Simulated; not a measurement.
# Ligand exchange: B(CH3)2(NH2) + C2H6GeO → B(CH3)2(OH) + C2H7GeN

Species: B(CH3)2(NH2), singlet; C2H6GeO `C[CH2][Ge][OH]`, singlet; B(CH3)2(OH), singlet; C2H7GeN `C[CH2][Ge][NH2]`, singlet. The partners trade NH2 for OH: B–NH2 and Ge–OH bonds give way to B–OH and Ge–NH2.

Shapes, held fixed at every level: PBE0-D4/def2-TZVP. Flexible molecules stand in one conformer, not always the lowest. Programs: an electronic-structure code. The zero-point and thermal change to 298 K, harmonic and unscaled (PBE0-D4/def2-TZVP), is +0.3 kJ/mol.

(1) Estimate ΔH(298 K) of this reaction.

Results:

(1) The highest level, CCSD(T)/def2-TZVPP, gives ΔH(298 K) = +1.1 kJ/mol; the levels span -5.0 to +7.4. That is about zero within the method's error. They disagree on the sign: 7 of 8 are positive. The column of differences is taken from that level and isn't an error. No measured value is set beside it here. Relativity is left out for Ge. Outer-core shells of Ge are correlated, in sets that cover them unevenly. Core time is wall time times threads, on shared x86 and Arm servers, and rough.

```csv
level,kind,ΔH(298 K) (kJ/mol),less CCSD(T)/def2-TZVPP,core time (sum over the molecules)
SPW92/def2-TZVPP,LDA,+7.4,+6.3,16 s
PBE-D4/def2-TZVPP,GGA,+7.3,+6.2,29 s
PBE0-D4/def2-TZVPP,global hybrid,+4.4,+3.3,32 s
wB97X-V/def2-TZVPP,range-separated hybrid,+4.8,+3.7,77 s
B2PLYP/def2-TZVPP,double hybrid,+4.0,+2.9,58 s
MP2/def2-SVP,perturbation theory,-5.0,-6.1,–
CCSD/def2-TZVPP,coupled cluster or CI,+0.5,-0.6,–
CCSD(T)/def2-TZVPP,coupled cluster or CI,+1.1,0.0,16 min
```

Cost: 32 timed runs behind this (inputs of 10 to 12 atoms) took 0.85 s to 3.3 min of wall time each (median 3.7 s), on 2 to 4 threads of Intel Xeon 6975P-C (where recorded). Among them: PBE0-D4/def2-TZVPP single point (4 runs), 1.4 to 3.4 s each; PBE0-D4/def2-TZVP vibrational analysis (4 runs), 66 s to 3.3 min each. The times give a sense of scale, and aren't a controlled comparison. Some hosts were shared, and the program was a development build.
